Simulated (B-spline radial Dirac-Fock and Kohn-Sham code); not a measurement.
Atomic berkelium: differential elastic cross section for positrons at 4.47 keV

Method: relativistic (Dirac) partial waves in the static field of the Dirac-Fock atom, without polarisation or absorption potentials. Computed with a radial atomic solver.

```csv
θ (°),dσ/dΩ (Å²/sr)
5,13.5
10,2.07
15,0.652
20,0.290
25,0.155
30,0.0916
35,0.0582
40,0.0392
45,0.0276
50,0.0202
55,0.0152
60,0.0118
65,0.00939
70,0.00763
75,0.00631
80,0.00530
85,0.00452
90,0.00391
95,0.00342
100,0.00303
105,0.00271
110,0.00244
115,0.00222
120,0.00204
125,0.00189
130,0.00176
135,0.00166
140,0.00157
145,0.00149
150,0.00143
155,0.00138
160,0.00134
165,0.00131
170,0.00129
175,0.00128
```

The total elastic cross section is 1.68 Å², the first transport cross section 0.0701 Å² and the second, weighted with (3/2) sin²θ, 0.141 Å². The mean deflection is ⟨1 − cos θ⟩ = 0.0417, and 0.83 % of the collisions scatter beyond 90°.

Phase shifts modulo π (rad) for κ = −1 to −5: 0.974, -0.987, -0.124, 0.509, 0.981.
